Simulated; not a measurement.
Values are calculated unless marked as measured or tabulated.
Ac+, configuration [Rn] 7s2. Code: a radial shooting solver on a logarithmic mesh with Libxc functionals. Model: Dirac Kohn-Sham, LDA (Slater exchange, Perdew-Wang correlation), spin-unpolarised, spherical densities, point nucleus.

Normalised radial functions P(r) = r R(r) (large component), r in bohr:

r	5d3/2	6p3/2
0.002343	0.0004	0.0048
0.003787	0.0011	0.0111
0.006071	0.0034	0.0244
0.009811	0.0106	0.0508
0.01573	0.0318	0.0932
0.02542	0.0903	0.1400
0.04075	0.2173	0.1343
0.06586	0.4015	-0.0064
0.1056	0.4154	-0.1945
0.1706	-0.0929	-0.0564
0.2735	-0.6490	0.2849
0.4421	-0.0169	-0.0591
0.7087	1.0838	-0.4260
1.145	0.9307	0.3177
1.836	0.2529	0.8314
2.968	0.0182	0.4241
4.758	0.0002	0.0664
7.689	0.0000	0.0019
12.33	0.0000	0.0000

5d3/2: eigenvalue -90.593 eV, 2 radial nodes at r = 0.160, 0.445 bohr, <r> = 0.945 bohr, 90 % of the charge inside 1.38 bohr. 6p3/2: eigenvalue -25.368 eV, 4 radial nodes at r = 0.0649, 0.183, 0.423, 0.979 bohr, <r> = 2.03 bohr, 90 % of the charge inside 2.93 bohr.

The calculation behind this took 0.23 s on one thread (processor not recorded).
